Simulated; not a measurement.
Breaking the B1–H2 bond in BClH2 (SMILES BCl) (multiplicity 1 held, fragments rigid). Energies count from the point at 1.185 Å.
Geometry at that point (charge 0, multiplicity 1):
```csv
atom,x (Å),y (Å),z (Å)
B,-0.0167,-0.3990,-1.1183
H,-1.0656,-0.4900,-1.6631
H,1.0164,-0.6832,-1.6253
Cl,0.0078,0.1864,0.5224
```

Restricted levels (R-, RO-) in cc, def2 and unpolarised 6-31G sets keep to the state of the molecule at rest. Unrestricted levels (U-) break spin symmetry where that is lower. Active spaces are followed from a long bond inwards. Levels need not reach the same state.

Cores are frozen in the correlated methods.

Run with an electronic-structure code (Gaussian basis) for Hartree–Fock, density functionals and correlated methods. Each number belongs to the level named beside it.

Energies in kcal/mol.

| R (Å) | R-HF/cc-pV(D+d)Z | U-MP2/cc-pV(D+d)Z | R-CCSD(T)/cc-pV(D+d)Z | R-CCSDT(Q)/cc-pV(D+d)Z | FIC-MRCISD+Q on CASSCF(2,2)/cc-pV(D+d)Z |
|---|---|---|---|---|---|
| 0.948 | 27.7 | 28.7 | 29.1 | 29.1 | 29.0 |
| 1.067 | 5.8 | 6.4 | 6.6 | 6.7 | 6.6 |
| 1.185 | 0.0 | 0.0 | 0.0 | 0.0 | 0.0 |
| 1.304 | 3.2 | 2.6 | 2.3 | 2.2 | 2.3 |
| 1.422 | 11.4 | 10.1 | 9.4 | 9.4 | 9.4 |
| 1.600 | 28.1 | 25.8 | 24.2 | 24.1 | 24.3 |
| 1.778 | 46.4 | 43.0 | 40.1 | 40.0 | 40.2 |
| 2.074 | 75.9 | 77.1 | 63.9 | 63.6 | 63.9 |
| 2.371 | 101.7 | 92.7 | 81.5 | 81.2 | 81.5 |
| 2.726 | 127.4 | 99.5 | 94.1 | 94.1 | 94.4 |
| 3.200 | 153.8 | 102.1 | 99.5 | 101.7 | 102.1 |
| 3.793 | 177.3 | 102.8 | 97.6 | 104.4 | 104.8 |

Doubts at one or more of the structures used: a restricted determinant that unrestricted orbitals would lower (R-HF/cc-pV(D+d)Z, R-CCSD(T)/cc-pV(D+d)Z, R-CCSDT(Q)/cc-pV(D+d)Z); a spin-contaminated determinant (U-MP2/cc-pV(D+d)Z); other coupled-cluster roots lie near (R-CCSD(T)/cc-pV(D+d)Z, R-CCSDT(Q)/cc-pV(D+d)Z); T1 above 0.05 (R-CCSD(T)/cc-pV(D+d)Z, R-CCSDT(Q)/cc-pV(D+d)Z).

The program is an electronic-structure code.
